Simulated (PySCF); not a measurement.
# Mayer bond orders and bond lengths

(MeGaSe)3 ring, C3H9Ga3Se3.
Geometry (PBE0-D3(BJ)/def2-SVP, Å), atoms numbered from 1 in this order:
```xyz
18
C3H9Ga3Se3 angstrom
Ga     0.740   -1.165   -1.704
C      1.388   -2.237   -3.216
Se    -1.420   -1.696   -1.010
Ga    -1.984   -0.416    0.853
C     -3.767   -0.779    1.591
Se    -0.768    1.239    1.955
Ga     1.265    1.589    0.876
C      2.369    3.018    1.647
Se     2.210    0.471   -0.936
H      2.475   -2.137   -3.344
H      0.892   -1.889   -4.136
H      1.129   -3.296   -3.072
H     -3.873   -0.356    2.600
H     -3.954   -1.862    1.624
H     -4.527   -0.323    0.936
H      3.033    2.586    2.413
H      2.995    3.490    0.876
H      1.739    3.781    2.126
```

Bond orders from the PBE0/pcSseg-1 (pcSseg-2 on Ga) density (PySCF). One conformer (not necessarily the lowest) at the PBE0-D3(BJ)/def2-SVP geometry, without solvent, vibrations or thermal averaging. The calculation is non-relativistic, for gallium and selenium too.

Q: Give the Mayer order of every bond, beside its length.

A: 
```tsv
bond	length (Å)	Mayer order
Ga1–C2	1.963	1.090
Ga1–Se3	2.330	1.135
Ga1–Se9	2.329	1.132
C2–H10	1.099	0.930
C2–H11	1.102	0.913
C2–H12	1.100	0.923
Se3–Ga4	2.330	1.136
Ga4–C5	1.963	1.090
Ga4–Se6	2.330	1.131
C5–H13	1.099	0.929
C5–H14	1.100	0.923
C5–H15	1.102	0.914
Se6–Ga7	2.328	1.133
Ga7–C8	1.963	1.091
Ga7–Se9	2.329	1.131
C8–H16	1.102	0.913
C8–H17	1.100	0.927
C8–H18	1.099	0.927
```

Q: Sum the orders of all bonds at each heavy atom with more than one neighbour.

A: Ga1 3.357, C2 3.856, Se3 2.271, Ga4 3.357, C5 3.856, Se6 2.264, Ga7 3.355, C8 3.858, Se9 2.263. Orders between atoms that aren't bonded are not in these sums.

The Mayer order sums products of elements of PS (density times overlap matrix) between the two atoms' basis functions, so it depends on the basis set.

The PBE0/pcSseg-1 Ga:pcSseg-2 NMR shielding run behind this (18 atoms in its input) needed 1.8 min of wall time on 2 threads of AMD EPYC 9R45, with a peak memory of 4.1 GiB. The host was shared, so the time is rough.
